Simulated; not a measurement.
Consider the substitution at a C–C bond: `NC/C(O)=C\F` + `BO` → `BOCN` + `O/C=C\F`.

Gas-phase electronic energies from the program, PBE0-D4/def2-TZVP geometries. CCSD(T)/CBS adds triple-zeta CCSD(T) − MP2 to the extrapolated MP2 energy (def2 sets, frozen cores). This one scheme is used for every species. Double bonds are as drawn, so ΔE can hold a change between cis and trans. DFT in def2-TZVPP. B3LYP here is the variant with VWN-RPA as its local correlation; programs differ in this. Each species was taken in one conformer, which may not be the lowest.

(1) Is it downhill or uphill in electronic energy at CCSD(T)/CBS, and by how much? (Estimate.)

(2) What do these levels give: B2PLYP, B3LYP, HF/def2-TZVPP, CCSD(T)/def2-TZVPP, MP2/def2-QZVPP, MP2/CBS(def2)? (An estimate is asked.)

Largest T1 diagnostic among the species: 0.014.

## Answers

(1) The program gave: Uphill: ΔE = +0.34 eV.

(2) The calculation gave: B2PLYP 0.29, B3LYP 0.24, HF/def2-TZVPP 0.19, CCSD(T)/def2-TZVPP 0.35, MP2/def2-QZVPP 0.39, MP2/CBS(def2) 0.39 eV.

The D4 term adds +0.04 eV with B3LYP and +0.02 eV with PBE0; it sums over pairs of atoms, weighted by their polarisabilities, and B3LYP, whose exchange is more repulsive, gets the larger term. In def2-TZVPP, CCSD(T) changes the Hartree–Fock value by +0.16 eV (the triples alone add +0.01 eV) and MP2 changes it by +0.21 eV.

Wall-clock times of runs on species here (5 to 12 atoms): PBE0-D4/def2-TZVPP single point (4 runs), 0.65 to 3.1 s each; CCSD(T)/def2-TZVPP single point (4 runs), 2.5 s to 4.6 min each. They ran on 2 to 4 threads of Arm Neoverse V1 or Arm Neoverse V2 (where recorded). Some hosts were shared with other jobs. The program was a development build.
